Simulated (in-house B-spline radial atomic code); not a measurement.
Spin-orbit splittings of orbital energies (j = l + 1/2 less j = l - 1/2) and ratios of mean radii (lower j over upper j) along the 91-electron series, configuration [Rn] 5f5. Computed with an all-electron radial atomic-structure program (B-spline basis): Dirac-Hartree-Fock, average of the configuration, finite nuclei.

```
  ion    Z  splitting of 5p (eV)  radius ratio of 5p  splitting of 4f (eV)  radius ratio of 4f  splitting of 6p (eV)  radius ratio of 6p
 Np2+   93                59.637             0.90064                12.013             0.98489                10.201             0.87564
 Pu3+   94                     ?                   ?                     ?                   ?                     ?                   ?
 Am4+   95                69.348             0.89701                  13.7             0.98442                13.272             0.88381
 Cm5+   96                 74.72             0.89522                14.608             0.98417                15.107             0.88635
 Bk6+   97                80.454             0.89342                 15.56             0.98391                17.119             0.88808
 Cf7+   98                86.568             0.89159                16.557             0.98365                19.309             0.88919
 Es8+   99                     ?                   ?                     ?                   ?                     ?                   ?
 Fm9+  100                100.02             0.88779                18.694             0.98311                24.238             0.89001
Md10+  101                     ?                   ?                     ?                   ?                     ?                   ?
No11+  102                115.25             0.88377                21.028             0.98254                29.954             0.88951
Lr12+  103                123.59             0.88167                22.274             0.98225                 33.13             0.88888
Rf13+  104                132.45             0.87949                23.573             0.98195                36.535             0.88805
```

Question: Fill in the row of Pu3+.

Answer: splitting of 5p (eV): 64.324; radius ratio of 5p: 0.8988; splitting of 4f (eV): 12.835; radius ratio of 4f: 0.98466; splitting of 6p (eV): 11.626; radius ratio of 6p: 0.88025.

Question: Fill in the row of Es8+.

Answer: splitting of 5p (eV): 93.083; radius ratio of 5p: 0.88972; splitting of 4f (eV): 17.601; radius ratio of 4f: 0.98338; splitting of 6p (eV): 21.68; radius ratio of 6p: 0.8898.

Question: Fill in the row of Md10+.

Answer: splitting of 5p (eV): 107.4; radius ratio of 5p: 0.88581; splitting of 4f (eV): 19.835; radius ratio of 4f: 0.98283; splitting of 6p (eV): 26.993; radius ratio of 6p: 0.8899.

Question: With what power of Z does the column «splitting of 5p (eV)» change over this range?

Answer: A fit of the logarithm of its size against log Z from Z = 93 to 104 has slope 7.14. An unscreened hydrogenic electron would give 4 at low Z; screening and relativity both raise the apparent power.

Time and hardware: 12 timed runs behind this took 1.4 to 2.3 s of wall time each (median 1.8 s), on one thread (processor not recorded).
